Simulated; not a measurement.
All-electron atom: Bh4+ in [Hg] 5f14 6p5 6d3 6f1 (not the ground configuration). Calculated with a radial shooting solver on a logarithmic mesh with Libxc functionals: scalar-relativistic Kohn-Sham, LDA (Slater exchange, Perdew-Wang correlation), spin-polarised, spherical densities, point nucleus; open shells are filled with parallel spins first (spin-orbit coupling, left out, can overturn this in heavy ions).

Radial electron density D(r) = 4 pi r^2 rho(r):

```
   r/bohr * D(r) (the largest magnitude, 221, reaches the edge; | marks zero)
0.0004693 |     *
0.0005507 |      *
0.0006462 |       *
0.0007523 |         *
0.0008829 |           *
 0.001036 |             *
 0.001216 |               *
 0.001427 |                  *
 0.001661 |                    *
 0.001949 |                        *
 0.002287 |                           *
 0.002684 |                              *
  0.00315 |                                 *
 0.003667 |                                    *
 0.004304 |                                      *
  0.00505 |                                        *
 0.005926 |                                        *
 0.006899 |                                        *
 0.008096 |                                      *
 0.009501 |                                    *
  0.01115 |                                   *
  0.01308 |                                  *
  0.01523 |                                  *
  0.01788 |                                     *
  0.02098 |                                          *
  0.02462 |                                                *
  0.02889 |                                                    *
  0.03363 |                                                      *
  0.03947 |                                                    *
  0.04631 |                                               *
  0.05435 |                                           *
  0.06378 |                                           *
  0.07425 |                                               *
  0.08713 |                                                    *
   0.1023 |                                                     *
     0.12 |                                               *
   0.1408 |                                       *
   0.1639 |                                   *
   0.1924 |                                      *
   0.2258 |                                         *
   0.2649 |                                     *
   0.3109 |                            *
   0.3619 |                   *
   0.4247 |               *
   0.4984 |               *
   0.5849 |               *
   0.6864 |            *
   0.7991 |         *
   0.9377 |      *
      1.1 |    *
    1.291 |   *
    1.503 | *
    1.764 |*
     2.07 |*
    2.429 *
    2.851 *
    3.319 *
    3.895 *
    4.571 *
    5.364 *
    6.294 *
    7.328 *
    8.599 *
```

D(r) has 5 maxima, at r = 0.00593, 0.0334, 0.0967, 0.229, 0.531 bohr, and minima at 0.0133, 0.0593, 0.167, 0.446 bohr, inside which lie 1.79, 10.58, 30.40, 62.92 electrons.

Time and hardware: the calculation behind this took 0.55 s on one thread of Arm Neoverse N1. The host was shared with other jobs, which can slow a run.
